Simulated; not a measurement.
Results of a calculation; reference values are marked as such.
All-electron atom: U36+ in [Kr] 4d10 4f10 (the NIST ground configuration).

Level of theory: scalar-relativistic Kohn-Sham, PBE, spin-polarised, spherical densities, finite nucleus; open shells are filled with parallel spins first (spin-orbit coupling, left out, can overturn this in heavy ions); Fermi nuclear charge, rms radius 5.8571 fm (a radial shooting solver on a logarithmic mesh with Libxc functionals).

Energy parts (eV):
part                       energy
total                  -742310.09
kinetic                 874562.23
electron-nucleus      -1807191.27
Hartree                 201799.60
exchange-correlation    -11480.64

Orbitals (lengths in bohr, moments of r in powers of bohr; r(90%) holds 90 % of the orbital's charge):
| orbital | occ. | eigenvalue (eV) | <r> | <r^4> | r(90%) |
|---|---|---|---|---|---|
| 1s down | 1 | -117192.2 | 0.01366 | 1.960e-07 | 0.0253 |
| 1s up | 1 | -117192.2 | 0.01366 | 1.960e-07 | 0.0253 |
| 2s up | 1 | -22936.53 | 0.05732 | 0.00002682 | 0.0895 |
| 2s down | 1 | -22936.32 | 0.05732 | 0.00002681 | 0.0895 |
| 2p up | 3 | -19283.85 | 0.05338 | 0.00002436 | 0.0873 |
| 2p down | 3 | -19283.66 | 0.05338 | 0.00002436 | 0.0873 |
| 3s up | 1 | -6710.653 | 0.1476 | 0.0009364 | 0.217 |
| 3s down | 1 | -6705.190 | 0.1475 | 0.0009345 | 0.217 |
| 3p up | 3 | -5694.259 | 0.1516 | 0.001110 | 0.227 |
| 3p down | 3 | -5688.472 | 0.1515 | 0.001108 | 0.227 |
| 3d up | 5 | -4813.447 | 0.1378 | 0.0008519 | 0.213 |
| 3d down | 5 | -4808.977 | 0.1377 | 0.0008489 | 0.213 |
| 4s up | 1 | -2561.835 | 0.3130 | 0.01719 | 0.446 |
| 4s down | 1 | -2553.905 | 0.3132 | 0.01724 | 0.446 |
| 4p up | 3 | -2218.147 | 0.3336 | 0.02274 | 0.479 |
| 4p down | 3 | -2210.784 | 0.3339 | 0.02283 | 0.479 |
| 4d up | 5 | -1877.592 | 0.3400 | 0.02615 | 0.499 |
| 4d down | 5 | -1870.296 | 0.3405 | 0.02630 | 0.499 |
| 4f up | 7 | -1529.069 | 0.3237 | 0.02366 | 0.490 |
| 4f down | 3 | -1520.633 | 0.3244 | 0.02393 | 0.491 |
| 5s up | 0 | -1305.101 | 0.5811 | 0.1902 | 0.807 |
| 5s down | 0 | -1301.533 | 0.5821 | 0.1915 | 0.809 |
| 5p up | 0 | -1169.814 | 0.6219 | 0.2523 | 0.867 |
| 5p down | 0 | -1166.701 | 0.6230 | 0.2539 | 0.868 |

The highest occupied level is 4f down at -1520.6 eV. Spin moment in Bohr magnetons: 4.

Timing: the calculation behind this took 0.23 s on one thread (processor not recorded).
